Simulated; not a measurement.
`[SiH3][GeH2][Cl]` + `CCSS[SiH3]` → `[SiH3]SS[SiH3]` + `C[CH2][GeH2][Cl]`  (redistribution)

Calculated with an electronic-structure code (gas phase, PBE0-D4/def2-TZVP geometries, no zero-point term in ΔE). CCSD(T)/CBS adds triple-zeta CCSD(T) − MP2 to the extrapolated MP2 energy (def2 sets, frozen cores). Functionals use def2-TZVPP. B3LYP here is the variant with VWN-RPA as its local correlation; programs differ in this. For Ge outer-core shells are correlated without core-valence functions, which leaves a few kJ/mol of doubt a bond. Scalar relativity is left out up to krypton. One conformer a species, not always the lowest.

| level | ΔE (kJ/mol) | difference from CCSD(T)/CBS |
| --- | --- | --- |
| r2SCAN-D4 | -58.0 | 7.4 |
| B3LYP-D4 | -58.1 | 7.3 |
| ωB97X-V | -60.3 | 5.1 |
| ωB97M-V | -63.7 | 1.7 |
| PBE | -50.1 | 15.3 |
| r2SCAN | -58.0 | 7.4 |
| PBE0 | -55.0 | 10.4 |
| B3LYP | -56.3 | 9.1 |
| HF/def2-TZVPP | -67.4 | -2.0 |
| MP2/def2-TZVPP | -71.3 | -5.9 |
| SCS-MP2/def2-TZVPP | -69.6 | -4.2 |
| CCSD/def2-TZVPP | -65.7 | -0.3 |
| CCSD(T)/def2-TZVPP | -64.9 | 0.5 |
| HF/def2-QZVPP | -67.1 | -1.7 |
| MP2/def2-QZVPP | -71.5 | -6.1 |
| SCS-MP2/def2-QZVPP | -70.1 | -4.7 |
| CCSD(T)/CBS | -65.4 | 0 |

Largest T1 diagnostic among the species: 0.012.

From PBE to PBE0 (25 % exact exchange), in def2-TZVPP and without D4, ΔE moves by −4.9 kJ/mol.

CCSD(T)/CBS has its own doubt, a few kJ/mol and more with outer-core shells, so smaller differences from it don't rank the levels.

Wall times of runs on species here (8 to 13 atoms): PBE0-D4/def2-TZVPP single point (4 runs), 2.2 to 12 s each; wB97X-V/def2-TZVPP single point (4 runs), 4.8 to 22 s each; PBE0-D4/def2-TZVP relaxation (4 runs), 13 to 96 s each; PBE0-D4/def2-TZVP vibrational analysis (3 runs), 2.3 to 9.5 min each. They ran on 2 to 4 threads of Intel Xeon 6975P-C or Intel Xeon at 2.5 GHz (where recorded). Some hosts were shared, so the times are rough. The program was a development build.
